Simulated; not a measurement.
Reaction (formal exchange of groups at the Se–C bond): `O=C(O)[SeH]` + `C[O][GeH]([F])[F]` → `C[O][Ge]([F])([F])[SeH]` + `O=CO`

Calculated with an electronic-structure code (gas phase, PBE0-D4/def2-TZVP geometries, no zero-point term in ΔE). CCSD(T)/CBS adds triple-zeta CCSD(T) − MP2 to the extrapolated MP2 energy (def2 sets, frozen cores). This one scheme is used for every species. Functionals use def2-TZVPP. B3LYP here is the variant with VWN-RPA as its local correlation; programs differ in this. For Ge, Se outer-core shells are correlated without core-valence functions, which leaves a few kJ/mol of doubt a bond. Scalar relativity is left out up to krypton. One conformer a species, not always the lowest.

```tsv
level	ΔE (kJ/mol)	difference from CCSD(T)/CBS
PBE-D4	-72.6	8.5
B3LYP-D4	-77.7	3.4
ωB97X-V	-78.0	3.1
ωB97M-V	-79.4	1.7
B2PLYP	-77.5	3.6
PBE0	-76.9	4.2
MP2/def2-TZVPP	-79.8	1.3
CCSD/def2-TZVPP	-82.2	-1.1
HF/CBS(def2)	-87.1	-6.0
CCSD/CBS(def2)	-83.2	-2.1
CCSD(T)/CBS	-81.1	0
```

Largest T1 diagnostic among the species: 0.016.

In def2-TZVPP, CCSD(T) changes the Hartree–Fock value by +8.0 kJ/mol (the triples alone add +2.1 kJ/mol) and MP2 changes it by +8.3 kJ/mol. From PBE to PBE0 (25 % exact exchange), in def2-TZVPP and without D4, ΔE moves by −5.8 kJ/mol.

CCSD(T)/CBS has its own doubt, a few kJ/mol and more with outer-core shells, so smaller differences from it don't rank the levels.

Wall times of runs on species here (5 to 10 atoms): PBE-D4/def2-TZVPP single point (4 runs), 1.4 to 3.5 s each on 2 to 4 threads, plus one NVIDIA H100 GPU for one of the runs; PBE0-D4/def2-TZVP vibrational analysis (3 runs), 51 s to 3.4 min each on 2 to 4 threads. They ran on various AMD EPYC, Arm Neoverse and Intel Xeon processors. The hosts and some GPUs were shared, so the times are rough. The program was a development build.
